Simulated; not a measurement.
Fm63+, configuration [Kr] 4d1.

Calculated with a radial shooting solver on a logarithmic mesh with Libxc functionals: scalar-relativistic Kohn-Sham, PBE, spin-polarised, spherical densities, finite nucleus; open shells are filled with parallel spins first (spin-orbit coupling, left out, can overturn this in heavy ions); Fermi nuclear charge, rms radius 5.89 fm (estimated from 0.836 A^(1/3) + 0.57 fm).

Energy parts (eV):
part                       energy
total                  -853207.21
kinetic                1061649.10
electron-nucleus      -2047692.55
Hartree                 143530.68
exchange-correlation    -10694.44

Orbitals (lengths in bohr, moments of r in powers of bohr; <r^-3> diverges for s and p1/2):
[
 {"orbital": "1s up", "occ.": "1", "eigenvalue (eV)": "-146383.4", "<r>": "0.01200", "<r^2>": "0.0002050", "<r^4>": "1.239e-07", "<r^-3>": "-"},
 {"orbital": "1s down", "occ.": "1", "eigenvalue (eV)": "-146383.4", "<r>": "0.01200", "<r^2>": "0.0002050", "<r^4>": "1.239e-07", "<r^-3>": "-"},
 {"orbital": "2s up", "occ.": "1", "eigenvalue (eV)": "-31358.85", "<r>": "0.05028", "<r^2>": "0.003020", "<r^4>": "0.00001615", "<r^-3>": "-"},
 {"orbital": "2s down", "occ.": "1", "eigenvalue (eV)": "-31357.06", "<r>": "0.05027", "<r^2>": "0.003020", "<r^4>": "0.00001615", "<r^-3>": "-"},
 {"orbital": "2p up", "occ.": "3", "eigenvalue (eV)": "-25958.07", "<r>": "0.04805", "<r^2>": "0.002836", "<r^4>": "0.00001612", "<r^-3>": "68460"},
 {"orbital": "2p down", "occ.": "3", "eigenvalue (eV)": "-25956.49", "<r>": "0.04805", "<r^2>": "0.002835", "<r^4>": "0.00001612", "<r^-3>": "68470"},
 {"orbital": "3s up", "occ.": "1", "eigenvalue (eV)": "-10800.57", "<r>": "0.1285", "<r^2>": "0.01893", "<r^4>": "0.0005375", "<r^-3>": "-"},
 {"orbital": "3s down", "occ.": "1", "eigenvalue (eV)": "-10799.62", "<r>": "0.1285", "<r^2>": "0.01893", "<r^4>": "0.0005372", "<r^-3>": "-"},
 {"orbital": "3p up", "occ.": "3", "eigenvalue (eV)": "-9312.429", "<r>": "0.1339", "<r^2>": "0.02081", "<r^4>": "0.0006697", "<r^-3>": "17800"},
 {"orbital": "3p down", "occ.": "3", "eigenvalue (eV)": "-9311.352", "<r>": "0.1339", "<r^2>": "0.02080", "<r^4>": "0.0006692", "<r^-3>": "17800"},
 {"orbital": "3d up", "occ.": "5", "eigenvalue (eV)": "-8225.299", "<r>": "0.1219", "<r^2>": "0.01725", "<r^4>": "0.0005063", "<r^-3>": "1827"},
 {"orbital": "3d down", "occ.": "5", "eigenvalue (eV)": "-8223.702", "<r>": "0.1218", "<r^2>": "0.01725", "<r^4>": "0.0005060", "<r^-3>": "1827"},
 {"orbital": "4s up", "occ.": "1", "eigenvalue (eV)": "-5140.120", "<r>": "0.2569", "<r^2>": "0.07432", "<r^4>": "0.007670", "<r^-3>": "-"},
 {"orbital": "4s down", "occ.": "1", "eigenvalue (eV)": "-5135.033", "<r>": "0.2569", "<r^2>": "0.07433", "<r^4>": "0.007672", "<r^-3>": "-"},
 {"orbital": "4p up", "occ.": "3", "eigenvalue (eV)": "-4592.707", "<r>": "0.2720", "<r^2>": "0.08385", "<r^4>": "0.009865", "<r^-3>": "6227"},
 {"orbital": "4p down", "occ.": "3", "eigenvalue (eV)": "-4587.692", "<r>": "0.2720", "<r^2>": "0.08388", "<r^4>": "0.009874", "<r^-3>": "6225"},
 {"orbital": "4d up", "occ.": "1", "eigenvalue (eV)": "-4159.696", "<r>": "0.2694", "<r^2>": "0.08307", "<r^4>": "0.01001", "<r^-3>": "636.8"},
 {"orbital": "4d down", "occ.": "0", "eigenvalue (eV)": "-4154.685", "<r>": "0.2695", "<r^2>": "0.08310", "<r^4>": "0.01002", "<r^-3>": "636.8"},
 {"orbital": "5s up", "occ.": "0", "eigenvalue (eV)": "-2989.026", "<r>": "0.4353", "<r^2>": "0.2120", "<r^4>": "0.06008", "<r^-3>": "-"},
 {"orbital": "5s down", "occ.": "0", "eigenvalue (eV)": "-2986.695", "<r>": "0.4355", "<r^2>": "0.2122", "<r^4>": "0.06016", "<r^-3>": "-"},
 {"orbital": "5p up", "occ.": "0", "eigenvalue (eV)": "-2736.342", "<r>": "0.4600", "<r^2>": "0.2378", "<r^4>": "0.07597", "<r^-3>": "2842"},
 {"orbital": "5p down", "occ.": "0", "eigenvalue (eV)": "-2734.155", "<r>": "0.4602", "<r^2>": "0.2379", "<r^4>": "0.07608", "<r^-3>": "2840"}
]

The highest occupied level is 4d up at -4159.7 eV. The density falls to 0.001 e/bohr^3 at r = 0.73 bohr. Spin moment in Bohr magnetons: 1. The electron density at the nucleus is 1.368e+07 e/bohr^3 (large components only). Summed over all electrons, <r^2> = 1.094 bohr^2, which gives a Langevin (diamagnetic) susceptibility term of -0.866 x 10^-6 cm^3/mol. For comparison, the ionisation energy in NIST's Atomic Spectra Database is 4245 eV (theoretical). In exact Kohn-Sham theory the highest level is minus the ionisation energy, but local and semilocal functionals leave it too shallow, through self-interaction and a potential that decays too fast; potentials with the right tail come closer. The spin density at the nucleus is -84.50 e/bohr^3 (1s -6.58, 2s -69.41, 3s 2.36, 4s -10.87).

Timing: the run behind this took 0.21 s of wall time on one thread (processor not recorded).
